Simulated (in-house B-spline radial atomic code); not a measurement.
The outermost shell (largest non-relativistic mean radius) with and without relativity; Dirac values are averaged over j. Computed with an all-electron radial atomic-structure program (B-spline basis): non-relativistic Hartree-Fock and Dirac-Hartree-Fock, averages of the configuration (point nuclei without relativity, finite nuclei with it).

For ions that NIST doesn't list, the configuration is carried over from the isoelectronic series.

| ion | configuration | outermost shell | radius non-relativistic (bohr) | radius Dirac (bohr) | radius change (%) | level non-relativistic (eV) | level Dirac (eV) | spin-orbit splitting (eV) |
| --- | --- | --- | --- | --- | --- | --- | --- | --- |
| Co3+ | [Ar] 3d6 | 3d | 0.92532 | 0.92892 | 0.38837 | -56.191 | -55.837 | 0.22413 |
| Rh3+ | [Kr] 4d6 | 4d | 1.352 | 1.3625 | 0.77906 | -47.210 | -46.591 | 0.49129 |
| Ir3+ | [Xe] 4f14 5d6 | 5d | 1.5136 | 1.5357 | 1.4606 | -44.378 | -43.038 | 1.4092 |
| Mt3+ | [Rn] 5f14 6d5 7s1 | 7s | 2.9019 | 2.3566 | -18.791 | -29.689 | -37.823 | - |

Run times: 8 timed runs behind this needed 0.05 to 2 s of wall time each (median 0.6 s), on one thread (processor not recorded).
